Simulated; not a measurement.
Species: Rn XIX. Configuration: [Xe] 4f14. Method: Dirac Kohn-Sham, PBE, spin-unpolarised, spherical densities, finite nucleus; Fermi nuclear charge, rms radius 5.6915 fm; computed with a radial shooting solver on a logarithmic mesh with Libxc functionals.

Spin-orbit splittings of the eigenvalues, e(l+1/2) - e(l-1/2), with zeta = 2 splitting/(2l+1) and mean radii in bohr:

shell  occ.  splitting (eV)  zeta (eV)  <r> j=l-1/2  <r> j=l+1/2
2p        6            2751       1834      0.05102      0.06044
3p        6           623.0      415.3       0.1531       0.1702
3d       10           130.6      52.24       0.1474       0.1525
4p        6           157.7      105.1       0.3551       0.3897
4d       10           29.59      11.84       0.3895       0.4001
4f       14           7.293      2.084       0.3963       0.4015
5p        6           39.90      26.60       0.7575       0.8172
5d        0           6.968      2.787       0.8838       0.9009
5f        0           1.503     0.4296        1.037        1.044
6p        0           15.41      10.27        1.356        1.434

Cost: the calculation behind this needed 0.21 s (wall time) on one thread of Arm Neoverse N1. The host was shared with other jobs.
